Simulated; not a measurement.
Reaction (redistribution): `N[SiH2][CH2][GeH3]` + `C[SiH2]O[SiH3]` → `N[SiH2]O[SiH3]` + `C[SiH2][CH2][GeH3]`

Isolated molecules relaxed with PBE0-D4/def2-TZVP; ΔE leaves out vibrations. CCSD(T)/CBS adds triple-zeta CCSD(T) − MP2 to the extrapolated MP2 energy (def2 sets, frozen cores). This one scheme is used for every species. Functionals use def2-TZVPP. B3LYP here is the variant with VWN-RPA as its local correlation; programs differ in this. For Ge outer-core shells are correlated without core-valence functions, which leaves a few kJ/mol of doubt a bond. Scalar relativity is left out up to krypton. Each species was taken in one conformer, which may not be the lowest.

```csv
level,ΔE (kJ/mol),difference from CCSD(T)/CBS
PBE-D4,-13.0,0.0
B3LYP-D4,-12.2,0.8
ωB97M-V,-12.6,0.4
B2PLYP,-12.7,0.3
B3LYP,-12.1,0.9
HF/def2-TZVPP,-11.0,2.0
SCS-MP2/def2-TZVPP,-13.0,0.0
CCSD(T)/def2-TZVPP,-13.6,-0.6
MP2/def2-QZVPP,-13.5,-0.5
SCS-MP2/def2-QZVPP,-12.8,0.2
CCSD(T)/CBS,-13.0,0
```

Largest T1 diagnostic among the species: 0.011.

CCSD(T)/CBS has its own doubt, a few kJ/mol and more with outer-core shells, so smaller differences from it don't rank the levels.

Wall times of runs on species here: PBE0-D4/def2-TZVP vibrational analysis (2 runs), 83 s to 6.1 min each. They ran on 2 to 4 threads (processor not recorded). Development build of the program.
